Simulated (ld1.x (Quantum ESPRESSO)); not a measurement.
# Building the TM potential for berkelium (BLYP, scalar-relativistic).

* Element: Bk
* Generator: ld1.x (Quantum ESPRESSO) 7.5
* Type: norm-conserving Troullier–Martins (Kleinman–Bylander form)
* Functional: BLYP
* Relativity: scalar-relativistic
* Frozen core: [Xe] 4f14 5d10
* Valence charge: 19
* Reference configuration: 5f9 6s2 6p6 6d0 7s2 7p0
* Partial waves: 6p (bound): rc 2.40 bohr; 6d (bound, empty): rc 3.65 bohr; 5f (bound): rc 1.10 bohr; 6s (bound): rc 1.85 bohr
* Local potential: the s channel
* Core correction: Bessel-smoothed model core inside 0.95 bohr

Occupied shells without a wave of their own: 7s. They enter only through the test configuration that unscreens the potential, and ld1.x also counts them in the model core charge.

All-electron outer shells of the reference configuration (BLYP, scalar-relativistic, ld1.x):

```tsv
shell	level (eV)	outermost node (bohr)	outermost maximum (bohr)
5p	-252.11	0.37	0.64
5d	-121.12	0.39	0.71
6s	-54.26	0.70	1.21
6p	-23.52	0.80	1.47
7s	-3.85	1.59	3.32
5f	-3.34	0.39	0.89
7p	-0.81	2.09	5.21
6d	-0.79	0.96	2.46
```

(1) Estimate the cutoffs (Ry, on a coarse ladder) from which the occupation-weighted sum of valence levels, in a spherical-Bessel basis at the reference potential, stays within 10 and 1 mRy of its value at 400 Ry.

(2) What does a ghost test show?

(3) Which valence shell sets the plane-wave cutoff?

(4) Tests: 5f9 6s2 6p6 6d0 7s1 7p0; 5f9 6s2 6p6 6d0 7s0 7p0; 5f8 6s2 6p6 6d0 7s0 7p0; 5f9 6s2 6p5 6d0 7s2 7p0; 5f9 6s2 6p6 6d1 7s0 7p0; 5f9 6s2 6p6 6d0 7s1 7p1; 5f9 6s2 6p6 6d1 7s1 7p0. Which has the largest error in its energy relative to the reference configuration, and how large is it?

Answers

(1) 180 Ry and 200 Ry.

(2) No extra level below or beside the all-electron valence levels (p, d, f, s tested).

(3) 5f: its level needs 180 Ry to come within 1 mRy, against 50 Ry for 6s.

(4) 5f8 6s2 6p6 6d0 7s0 7p0, with -3249 meV (all-electron minus pseudo) on +43.24 eV.

ld1.x takes every shell without a wave as core, so the model core holds the 7s electrons as well and exchange and correlation see them twice. This cancels in the reference configuration, but the file is broken for other ones, and its errors say nothing about a proper core correction.

Time and hardware: the calculation behind this took 4.3 s of wall time on one thread (processor not recorded).
